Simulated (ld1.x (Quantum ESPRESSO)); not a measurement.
# PBE ultrasoft dataset for cadmium (Cd), scalar-relativistic all-electron reference.

- Element: cadmium (Cd)
- Generator: ld1.x (Quantum ESPRESSO) 7.5
- Type: ultrasoft
- Functional: PBE
- Relativity: scalar-relativistic
- Frozen core: [Ar] 3d10 4s2
- Valence charge: 18
- Reference configuration: 4p6 4d10 5s2 5p0
- Partial waves: 5s (bound): rcut 0.80, rcutus 1.10 bohr; 5s channel at 1.65 Ry: rcut 0.80, rcutus 1.10 bohr; 4p (bound): rcut 1.45, rcutus 1.60 bohr; 5p (bound, empty): rcut 1.45, rcutus 1.60 bohr; 4d (bound): rcut 1.25, rcutus 1.35 bohr; 4d channel at 3.4 Ry: rcut 1.25, rcutus 1.35 bohr
- Local potential: all-electron potential smoothed inside 1.30 bohr (lloc = -1)
- Core correction: none
- Augmentation charge: PSQ, inside the norm-conserving radii

Task: Does the generator finish with these settings?

Result: No. ld1.x (Quantum ESPRESSO) 7.5 stopped with "run_pseudo: Errors in PS-KS equation": the pseudo-atom solver did not find the valence states with the expected number of nodes, which is the usual sign of a ghost state. Before that it printed "Warning: n=1, l=0 expected 0 nodes, found 1".

The calculation behind this lasted 0.49 s of wall time on one thread (processor not recorded).
